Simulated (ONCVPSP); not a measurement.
# PBE ONCV dataset for mendelevium, scalar-relativistic all-electron reference.

```
Element                 : Md (Z = 101)
Generator               : ONCVPSP 4.0.1
Type                    : optimised norm-conserving Vanderbilt (ONCV)
Functional              : PBE
Relativity              : scalar-relativistic
Frozen core             : [Xe] 4f14 5d10
Valence charge          : 23
Reference configuration : 5f13 6s2 6p6 6d1 7s1
Partial waves           : 6s+7s: rc 1.65 bohr, ncon 3, nbas 7, qcut 5.7 1/bohr, 2 projectors; 6p: rc 2.60 bohr, ncon 4, nbas 8, qcut 4.6 1/bohr, 2 projectors, debl 3.9 Ha; 6d: rc 3.90 bohr, ncon 4, nbas 9, qcut 3.5 1/bohr, 2 projectors, debl 1.4 Ha; 5f: rc 1.20 bohr, ncon 3, nbas 7, qcut 11.6 1/bohr, 3 projectors, debl 2.6 Ha
Local potential         : polynomial inside 0.75 bohr (lpopt 5, dvloc0 0 Ha)
Core correction         : polynomial model core, fcfact 0.65
```

* Cutoffs needed: 62 Ha and 89 Ha (the cutoffs (Ha) at which the residual kinetic energy of the hardest occupied pseudo-wave falls to 1 and 0.1 mHa per electron)
* Ghost test: ghosts flagged at negative energy: s at -816.8 eV, p at -355.2 eV, d at -226.6 eV; GHOST(+) flagged for s at 88.7 eV; a true bound ghost makes a file unfit for plane-wave use
* Configuration tests: 2 of 4 tests not solved or not reliable
* rms error of d²Exc/dni dnj: 2.98 mHa without and 0.92 mHa with the model core

Cost: the ONCVPSP run behind this took 7.3 s on one thread (processor not recorded).
